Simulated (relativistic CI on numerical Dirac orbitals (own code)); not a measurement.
**Level scheme of Cn XXIV**

Computed by Dirac-Coulomb-Breit CI, KLI orbitals optimised for each configuration, model QED (radiative potential, 1s self-energy scaled to tabulated hydrogen-like ionisation energies up to Z = 110 and extrapolated), unscaled Slater integrals (own radial code, finite nucleus).

Configurations in the expansion (outside the closed core [Xe] 4f14 5d10): 5f8.6s2.6p, 5f10.6s, 5f8.6s2.7s, 5f8.6s2.8s. The list is cut by size and lacks configurations that can hold low levels.

```
No.  Configuration  Term     J   E (eV)   %  Lifetime (s)        jj configuration (%)
  1     5f8.6s2.6p   6F°  11/2   0.0000  24                        5f7/2^2 6p1/2 (77)
  2     5f8.6s2.6p   4D°   7/2   1.0298  19      1.88e+04          5f7/2^2 6p1/2 (85)
  3     5f8.6s2.6p   6G°  13/2   1.1004  25      2.38e-01          5f7/2^2 6p1/2 (80)
  4     5f8.6s2.6p   4F°   9/2   1.7835  22      4.91e-01          5f7/2^2 6p1/2 (85)
  5     5f8.6s2.6p   4P°   3/2   3.3219  19      1.25e+02          5f7/2^2 6p1/2 (76)
  6     5f8.6s2.6p   4D°   5/2   3.7567  16      7.35e-02          5f7/2^2 6p1/2 (76)
  7     5f8.6s2.6p   8F°   9/2   4.4071  18      6.02e-04  5f5/2^5 5f7/2^3 6p1/2 (80)
  8     5f8.6s2.6p   6G°  11/2   5.2582  14      4.68e-04  5f5/2^5 5f7/2^3 6p1/2 (69)
  9     5f8.6s2.6p   6D°   5/2   5.7147  24      4.15e-04  5f5/2^5 5f7/2^3 6p1/2 (80)
 10     5f8.6s2.6p   6F°   1/2   5.9011  29      8.40e-03          5f7/2^2 6p1/2 (41)
 11     5f8.6s2.6p   6F°   7/2   6.2477  17      4.94e-04  5f5/2^5 5f7/2^3 6p1/2 (80)
 12     5f8.6s2.6p   6G°  13/2   6.6139  17      3.75e-04  5f5/2^5 5f7/2^3 6p1/2 (76)
 13     5f8.6s2.6p   6F°  11/2   7.1071  18      1.80e-04  5f5/2^5 5f7/2^3 6p1/2 (80)
 14     5f8.6s2.6p   6F°   3/2   7.4942  28      5.75e-04  5f5/2^5 5f7/2^3 6p1/2 (75)
 15     5f8.6s2.6p   6D°   1/2   7.5563  33      4.53e-04  5f5/2^5 5f7/2^3 6p1/2 (67)
 16     5f8.6s2.6p   4I°   9/2   7.9554  18      3.96e-04  5f5/2^5 5f7/2^3 6p1/2 (82)
 17     5f8.6s2.6p   4H°   7/2   8.2225  13      1.92e-04  5f5/2^5 5f7/2^3 6p1/2 (81)
 18     5f8.6s2.6p   4I°  15/2   8.4854  18      1.56e-03  5f5/2^5 5f7/2^3 6p1/2 (95)
 19     5f8.6s2.6p   4L°  19/2   8.7150  27                5f5/2^5 5f7/2^3 6p1/2 (92)
 20     5f8.6s2.6p   4M°  21/2   8.7368  31                5f5/2^5 5f7/2^3 6p1/2 (94)
 21     5f8.6s2.6p   4H°  13/2   8.9993  19      2.71e-04  5f5/2^5 5f7/2^3 6p1/2 (92)
 22     5f8.6s2.6p   4K°  17/2   9.2665  18      1.61e-01  5f5/2^5 5f7/2^3 6p1/2 (91)
 23     5f8.6s2.6p   4I°  11/2   9.3681  13      9.41e-04  5f5/2^5 5f7/2^3 6p1/2 (87)
 24     5f8.6s2.6p   4G°   9/2   9.6326  14      1.84e-04  5f5/2^5 5f7/2^3 6p1/2 (89)
 25     5f8.6s2.6p   4G°   5/2  10.0605  29      5.20e-04  5f5/2^5 5f7/2^3 6p1/2 (83)
 26     5f8.6s2.6p   4H°   7/2  10.0742  16      5.49e-04  5f5/2^5 5f7/2^3 6p1/2 (76)
 27     5f8.6s2.6p   4I°  13/2  10.2017  17      4.92e-03  5f5/2^5 5f7/2^3 6p1/2 (88)
 28     5f8.6s2.6p   4I°  15/2  10.2778  23      1.85e-03  5f5/2^5 5f7/2^3 6p1/2 (93)
 29     5f8.6s2.6p   8F°   7/2  10.4182  15      1.64e-04  5f5/2^4 5f7/2^4 6p1/2 (64)
 30     5f8.6s2.6p   4H°  11/2  10.4314  18      3.65e-04  5f5/2^5 5f7/2^3 6p1/2 (95)
```

Energies count from the lowest computed level; ° marks odd parity; lifetimes are radiative, by E1, M1, E2, M2 decay to levels of this space only; some are left blank where a channel outside the calculation adds to the decay or the decay crosses a small, uncertain gap. Filled j subshells are mostly left out of the jj labels.

The mean weight of the leading LS term, summed over parents, in these 30 levels is 20 %, and that of the leading jj configuration (from the same eigenvectors) 81 %, so jj coupling describes them better and the LS labels are nominal.

At this charge energies of transitions that change n are usually good to better than 1 %, and those within a shell (Δn = 0) to a few per cent. Terms inside the open d or f shell come out 10 to 20 % too wide with unscaled integrals.

LS names give the leading component of a level, which can be under half, so a name can repeat, a term be missing and a line seem to break the LS rules.

Timing: the run behind this took 2.7 s on one thread (processor not recorded).
